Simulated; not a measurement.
Reaction (substitution at a C–Zn bond): `[CH3][Zn][NH2]` + `CB[SiH2]S` → `CB[SiH2]SC` + `[NH2][ZnH]`

Computed with an electronic-structure code on PBE0-D4/def2-TZVP structures; ΔE is electronic, products minus reactants. CBS: MP2 limit from def2 TZ/QZ plus the TZ coupled-cluster correction, frozen cores. DFT in def2-TZVPP. HSE06 is defined as in plane-wave codes. Scalar relativity is left out up to krypton. One conformer a species, not always the lowest.

| level | ΔE (kJ/mol) | difference from CCSD(T)/CBS |
| --- | --- | --- |
| revPBE-D4 | 31.4 | -11.3 |
| HSE06-D4 | 36.7 | -6.0 |
| BHLYP-D4 | 35.0 | -7.7 |
| ωB97M-V | 38.0 | -4.7 |
| revPBE | 40.6 | -2.1 |
| r2SCAN0 | 39.2 | -3.5 |
| CAM-B3LYP | 40.7 | -2.0 |
| CCSD/def2-SVP | 43.5 | 0.8 |
| CCSD/def2-TZVPP | 41.9 | -0.8 |
| HF/def2-QZVPP | 32.6 | -10.1 |
| CCSD(T)/CBS | 42.7 | 0 |

Largest T1 diagnostic among the species: 0.016.

Leaving LDA and LC-ωPBE aside and taking each functional with its dispersion term where it has one, the values, not all of them listed here, spread over 10.4 kJ/mol, from revPBE-D4 to B2PLYP. From BLYP to BHLYP (50 % exact exchange), in def2-TZVPP and without D4, ΔE moves by −3.3 kJ/mol. The D4 term adds −5.3 kJ/mol with B3LYP and −2.9 kJ/mol with PBE0; it sums over pairs of atoms, weighted by their polarisabilities, and B3LYP, whose exchange is more repulsive, gets the larger term.

B3LYP here is the variant with VWN-RPA as its local correlation; programs differ in this.

Wall times of runs on species here (5 to 14 atoms): revPBE-D4/def2-TZVPP single point (4 runs), 0.9 to 3.3 s each; LC-wPBE/def2-TZVPP single point (4 runs), 1.2 to 3.8 s each; wB97M-V/def2-TZVPP single point (4 runs), 4.8 to 15 s each; CCSD(T)/def2-TZVPP single point (2 runs), 6 to 7.3 min each. They ran on 2 to 4 threads of Arm Neoverse V2 (where recorded). Some hosts were shared with other jobs. The program was a development build.
